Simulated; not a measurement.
Reactions of `CC=CBN`.

Isolated molecules relaxed with PBE0-D4/def2-TZVP; ΔE leaves out vibrations. CCSD(T)/CBS adds triple-zeta CCSD(T) − MP2 to the extrapolated MP2 energy (def2 sets, frozen cores). This one scheme is used for every species. Double bonds are as drawn, so ΔE can hold a change between cis and trans. Functionals use def2-TZVPP. For Ge outer-core shells are correlated without core-valence functions, which leaves a few kJ/mol of doubt a bond. Scalar relativity is left out up to krypton. Each species was taken in one conformer, which may not be the lowest.

```
                                                  reaction  CCSD(T)/CBS(def2) (kJ/mol)
                                     `C/C=C\BN` → `BNCC=C`                          79
                                    `C/C=C\BN` → `NCC1BC1`                         272
                       `C/C=C\BN` + NH₃ → `C/C=C/N` + `BN`                           ?
                                   `C/C=C\BN` → `BC(C)C=N`                           ?
                   `C/C=C\BN` + `C=C` → `C=C/C=C/C` + `BN`                          18
`C/C=C\BN` + `[CH3][AlH][OH]` → `[CH3][AlH][O]BN` + `C=CC`                        -102
                         `C/C=C\BN` + H–F → `NBF` + `C=CC`                        -117
     `C/C=C\BN` + `N=CC[SiH3]` → `N=CBN` + `C/C=C\C[SiH3]`                          26
                                   `C/C=C\BN` → `BNC(=C)C`                           ?
        `C/C=C\BN` + `[SH][GeH3]` → `NB[S][GeH3]` + `C=CC`                         -54
```

Question: Fill in the missing values. (An estimate is asked.)

Answer: Computed: `C/C=C\BN` + NH₃ → `C/C=C/N` + `BN`: +67.5 kJ/mol; `C/C=C\BN` → `BC(C)C=N`: +207.1 kJ/mol; `C/C=C\BN` → `BNC(=C)C`: +47.4 kJ/mol.

Largest T1 diagnostic: 0.013, for `N=CBN`.

Wall times of runs on species here (2 to 15 atoms): PBE0-D4/def2-TZVPP single point (20 runs), 0.15 to 3.7 s each; PBE0-D4/def2-TZVP relaxation (20 runs), 0.76 s to 3.1 min each; PBE0-D4/def2-TZVP vibrational analysis (15 runs), 1.2 s to 3.4 min each; CCSD(T)/def2-TZVPP single point (20 runs), 0.25 s to 6.8 min each. They ran on 2 to 4 threads of various AMD EPYC, Arm Neoverse and Intel Xeon processors (where recorded). Some hosts were shared with other jobs. The program was a development build.
